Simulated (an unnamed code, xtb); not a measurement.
One start, two levels: H7Si3 (intended: SMILES [SiH3][SiH][SiH3]), torsions set: Si1-Si2-Si3-H8 = 60 deg, H4-Si1-Si2-Si3 = 90 deg.

```xyz
10

Si    -0.4302     1.6230    -1.1523
Si    -0.1634    -0.6039    -0.6681
Si     0.2844    -1.3905     1.4384
H      0.7599     2.3984    -1.5308
H     -0.9771     2.2854     0.0378
H     -1.3982     1.8285    -2.2388
H      0.6296    -1.3039    -1.7043
H     -0.6840    -1.1112     2.5005
H      1.5682    -0.8745     1.9345
H      0.4107    -2.8510     1.3833
```
Charge 0, spin multiplicity 2.

With GFN2-xTB as run in xtb 6.7.1 the first stationary point (minimum) lies 0.78 kcal/mol below the start; the intended bonds are there; point group Cs.

### Question
What does B3LYP (VWN5)/def2-TZVP, unrestricted in the unnamed code give from the same start?

### Answer
The same connectivity: the first stationary point (minimum) lies 2.44 kcal/mol below the start; the intended bonds are there; point group Cs.
Bonds (Å): Si1–Si2 2.339, Si1–H4 1.487, Si1–H5 1.483, Si1–H6 1.484, Si2–Si3 2.339, Si2–H7 1.489, Si3–H8 1.483, Si3–H9 1.487, Si3–H10 1.484; angles (°): Si2–Si1–H4 112.5, Si2–Si1–H5 109.1, Si2–Si1–H6 109.7, H4–Si1–H5 108.4, H4–Si1–H6 108.2, H5–Si1–H6 108.9, Si1–Si2–Si3 118.7, Si1–Si2–H7 112.3, Si3–Si2–H7 112.3, Si2–Si3–H8 109.1, Si2–Si3–H9 112.5, Si2–Si3–H10 109.7, H8–Si3–H9 108.4, H8–Si3–H10 108.9 (the first ones only). GFN2-xTB: This xTB method has no spin polarisation; the multiplicity only sets the occupations.
B3LYP (VWN5): <S²> = 0.75. Bonds are judged by distance (1.2 times the sum of covalent radii, 1.32 for bridging hydrogen, 1.5 where pieces are held stiffly; atoms across a flat four-ring of two O, N, S or halogen bridges, and doubly bridged s-block atoms, are not joined).
